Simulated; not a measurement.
Reactions of ClF2GeHS (`[F][Ge]([F])([SH])[Cl]`).

Program: an electronic-structure code. Geometries: PBE0-D4/def2-TZVP. ΔE: electronic, gas phase. CCSD(T)/CBS adds triple-zeta CCSD(T) − MP2 to the extrapolated MP2 energy (def2 sets, frozen cores). This one scheme is used for every species. Functionals use def2-TZVPP. def2 core potentials past Kr. For Ge, I outer-core shells are correlated without core-valence functions, which leaves a few kJ/mol of doubt a bond. Scalar relativity is left out up to krypton. Each species was taken in one conformer, which may not be the lowest.

| reaction | CCSD(T)/CBS(def2) (kJ/mol) |
| --- | --- |
| `[F][Ge]([F])([SH])[Cl]` → F₂ + `[SH][Ge][Cl]` | 711 |
| `[F][Ge]([F])([SH])[Cl]` + `CCCCCCCC#N` → `N#[C][Ge]([F])([F])[Cl]` + `CCCCCCCS` | 100 |
| `[F][Ge]([F])([SH])[Cl]` + CH₃OH → `C[O][Ge]([F])([SH])[Cl]` + H–F | ? |
| `[F][Ge]([F])([SH])[Cl]` + H₂S → `[F][Ge]([F])([SH])[SH]` + HCl | ? |
| `[F][Ge]([F])([SH])[Cl]` + H–F → `[F][Ge]([F])([F])[Cl]` + H₂S | -1 |
| `[F][Ge]([F])([SH])[Cl]` + `[Cl][Ge]([Cl])([Cl])[I]` → `[F][Ge]([SH])([Cl])[Cl]` + `[F][Ge]([Cl])([Cl])[I]` | 2 |
| `[F][Ge]([F])([SH])[Cl]` + `C[SiH3]` → `[F][GeH]([SH])[Cl]` + `C[SiH2]F` | -81 |

Problem. Fill in the missing values. (Estimate.)

Solution. Computed: `[F][Ge]([F])([SH])[Cl]` + CH₃OH → `C[O][Ge]([F])([SH])[Cl]` + H–F: +9.2 kJ/mol; `[F][Ge]([F])([SH])[Cl]` + H₂S → `[F][Ge]([F])([SH])[SH]` + HCl: +16.0 kJ/mol.

Largest T1 diagnostic: 0.014, for `[SH][Ge][Cl]`.

Wall times of runs on species here (2 to 24 atoms): PBE0-D4/def2-TZVPP single point (19 runs), 0.15 to 16 s each on 2 to 5 threads, plus one NVIDIA H100 GPU for 3 of the runs; PBE0-D4/def2-TZVP vibrational analysis (16 runs), 1.2 s to 2.4 min each on 2 to 4 threads, plus one NVIDIA H100 GPU for one of the runs. They ran on various AMD EPYC, Arm Neoverse and Intel Xeon processors (where recorded). Some hosts and some GPUs were shared with other jobs. The program was a development build.
